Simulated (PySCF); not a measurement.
Which level of theory gave which numbers?

Compound: (HGaNMe)3 ring, C3H12Ga3N3.
Structure used (PBE0-D3(BJ)/def2-SVP), in Å, numbered top down from 1:
```xyz
21
C3H12Ga3N3 angstrom
Ga     0.8005    1.5930   -0.5253
H      1.5131    2.9331   -0.8991
N      1.6096   -0.0315   -0.8189
C      2.8988   -0.0630   -1.4967
Ga     0.8622   -1.6190   -0.2690
H      1.6276   -2.9722   -0.4354
N     -0.7906   -1.5497    0.5346
C     -1.4175   -2.7947    0.9583
Ga    -1.6630    0.0369    0.8513
H     -3.0212    0.0718    1.6251
N     -0.8550    1.5846    0.2738
C     -1.5457    2.8510    0.4766
H      2.8028   -0.1692   -2.5937
H      3.4823    0.8577   -1.3202
H      3.5281   -0.9028   -1.1535
H     -0.6739   -3.5528    1.2619
H     -2.0853   -2.6479    1.8252
H     -2.0315   -3.2568    0.1625
H     -0.8411    3.6925    0.5983
H     -2.1772    2.8392    1.3823
H     -2.2097    3.1158   -0.3675
```

The closed-shell ground state was solved 3 times with PySCF (density fitting, gas phase), always in the pcSseg-1 (pcSseg-2 on Ga) basis (351 functions), with these functionals: B3LYP, PBE and PBE0. The calculation is non-relativistic and has no spin–orbit coupling, an omission that weighs most on gallium.

| row | total energy (Eh) | HOMO (eV) | LUMO (eV) | dipole (D) |
| --- | --- | --- | --- | --- |
| P | -6059.3153 | -5.23 | -1.20 | 0.16 |
| Q | -6059.4319 | -6.41 | -0.44 | 0.15 |
| R | -6060.7030 | -6.19 | -0.69 | 0.15 |

Question: Which functional belongs to which row?

Answer: P = PBE, Q = PBE0, R = B3LYP. By rising HOMO–LUMO gap: PBE (GGA) 4.03 eV; B3LYP (global hybrid, 20 % exact exchange) 5.50 eV; PBE0 (global hybrid, 25 % exact exchange) 5.97 eV. Total energies of different functionals aren't bounds to one another; each is stationary for its own functional.

One conformer stands for the species.

Wall time of the runs with 21 atoms in the input: B3LYP/pcSseg-1 Ga:pcSseg-2 NMR shielding, 1.8 min; PBE/pcSseg-1 Ga:pcSseg-2 NMR shielding, 2.2 min; PBE0/pcSseg-1 Ga:pcSseg-2 NMR shielding, 2.6 min. They ran on 2 threads of Intel Xeon Platinum 8259CL. This isn't a like-for-like benchmark. The hosts were shared with other jobs, which can slow a run.
